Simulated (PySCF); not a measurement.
Match the calculated data to a structure.

All candidates are C6H9NO.

* UV, strongest line: among the 8 lowest singlet transitions: S2 at 5.52 eV (225 nm, f = 0.195) [TDDFT CAM-B3LYP/def2-SVPD]
* Rotational structure: rotational constants A, B, C: 4.631, 1.660, 1.250 GHz [GFN2-xTB]
* 13C NMR: chemical shifts (computed TMS as zero) by class: 164.9 (1 C), 136.7 (1 C), 119.0 (1 C), 87.4 (1 C), 39.8 (2 C) ppm [GIAO PBE0/pcSseg-1]
* Polarisability: 82.5 au [CAM-B3LYP/def2-SVPD]
* NMR, other nuclei: isotropic shieldings of nuclei other than C and H, by class: 198 (1 N), 63 (1 O) ppm [GIAO PBE0/pcSseg-1]
* 1H NMR: chemical shifts (computed TMS as zero) by class: 7.03 (1 H), 6.52 (1 H), 5.26 (1 H), 2.85 (6 H) ppm [GIAO PBE0/pcSseg-1]
* UV, first state: lowest singlet excitation: 5.06 eV (245 nm, f = 0.082) [TDDFT CAM-B3LYP/def2-SVPD]

Electronic properties: PySCF, gas phase, density fitting. Levels stand in brackets. Geometry: GFN2-xTB; no solvent, vibrations or thermal averaging. NMR values are class means; diastereotopic atoms form classes of their own.

Question: Which candidate is it?
A. `CN(C=O)[C@H]1[C@@H]2C[C@@H]21`
B. `CC(=O)N1CC=CC1`
C. `CN(C)c1ccco1`
D. `C#CC(=O)N(C)CC`
E. `C=CC(C=C)C(N)=O`

Answer: C. It is `CN(C)c1ccco1`. Numbering: `[CH3:1][N:2]([CH3:3])[c:4]1[cH:5][cH:6][cH:7][o:8]1`. Its formula, C6H9NO, gives 3 degrees of unsaturation: 1 ring and 2 π bonds in the structure found (Kekulé form). 6 carbons fall into 5 classes; from least to most shielded: aromatic carbon bearing nitrogen [C4] (164.9 ppm), aromatic CH next to a ring oxygen [C7] (136.7 ppm), aromatic CH carbon [C6] (119.0 ppm), aromatic CH carbon [C5] (87.4 ppm), N-methyl carbon [C1/C3] (39.8 ppm, 2 C). Hydrogen classes from least to most shielded: 1 H on an aromatic CH next to a ring oxygen, C7 (7.03 ppm), 1 H on an aromatic CH carbon, C6 (6.52 ppm), 1 H on an aromatic CH carbon, C5 (5.26 ppm), 6 H on 2 N-methyl carbons, C1/C3 (2.85 ppm, a mean of values up to 1.4 ppm apart in this geometry). The other shieldings belong to: 198 ppm, aniline-type nitrogen [N2]; 63 ppm, furan-type oxygen [O8]. The optimised geometry has point group C1 and is an asymmetric top.

The others, at the same levels:
- `CN(C=O)[C@H]1[C@@H]2C[C@@H]21` fails: its computed 13C shifts are 162.7 (1 C), 54.6 (1 C), 30.9 (1 C), 21.9 (1 C), 4.7 (2 C) ppm, 1H shifts are 8.12 (1 H), 3.00 (3 H), 2.16 (2 H), 1.84 (1 H), 1.21 (1 H), 0.21 (1 H) ppm and rotational constant A is 5.156 GHz (against 4.631 GHz).
- `C#CC(=O)N(C)CC` fails: it has 6 carbon classes against 5; its computed 13C shifts are 155.5 (1 C), 86.6 (1 C), 80.6 (1 C), 47.4 (1 C), 30.5 (1 C), 15.3 (1 C) ppm, 1H shifts are 3.63 (2 H), 3.15 (3 H), 2.50 (1 H), 1.20 (3 H) ppm and rotational constant A is 2.529 GHz (against 4.631 GHz).
- `CC(=O)N1CC=CC1` fails: it has 4 carbon classes against 5; its computed 13C shifts are 169.0 (1 C), 134.5 (2 C), 57.9 (2 C), 24.2 (1 C) ppm, 1H shifts are 6.02 (2 H), 4.36 (4 H), 1.98 (3 H) ppm and rotational constant A is 4.417 GHz (against 4.631 GHz).
- `C=CC(C=C)C(N)=O` fails: it has 4 carbon classes against 5; its computed 13C shifts are 172.9 (1 C), 147.9 (2 C), 119.9 (2 C), 66.6 (1 C) ppm, 1H shifts are 6.51 (2 H), 5.28 (2 H), 5.28 (2 H), 4.83 (1 H), 4.33 (1 H), 2.95 (1 H) ppm and rotational constant A is 2.165 GHz (against 4.631 GHz).

Each candidate is one conformer, not necessarily the lowest. The conformers computed, where there is a choice (atom-mapped SMILES and torsion angles):
- `[CH3:1][N:2]([CH3:3])[c:4]1[cH:5][cH:6][cH:7][o:8]1`: C1–N2–C4–C5 -19°
- `[CH3:1][N:2]([CH:3]=[O:4])[C@H:5]1[C@@H:6]2[CH2:7][C@H:8]12`: C1–N2–C3–O4 4°, C1–N2–C5–C6 -142°
- `[CH:1]#[C:2][C:3](=[O:4])[N:5]([CH3:6])[CH2:7][CH3:8]`: C2–C3–N5–C6 -178°, C3–N5–C7–C8 -90°
- `[CH2:1]=[CH:2][CH:3]([CH:4]=[CH2:5])[C:6]([NH2:7])=[O:8]`: C1–C2–C3–C4 -118°, C2–C3–C4–C5 118°, C2–C3–C6–N7 -121°, H–N7–C6–C3 180°, H–N7–C6–C3 0°

The conformers of `CC(=O)N1CC=CC1` aren't listed.

Wall time of the runs with 17 atoms in the input: PBE0/pcSseg-1 NMR shielding (5 runs), 26 to 47 s each; TDDFT CAM-B3LYP/def2-SVPD, 46 s; TDDFT PBE0/def2-SVPD (2 runs), 40 to 52 s each. They ran on one thread of Arm Neoverse V1 or Intel Xeon Platinum 8375C (where recorded). This isn't a like-for-like benchmark. Some hosts were shared with other jobs.
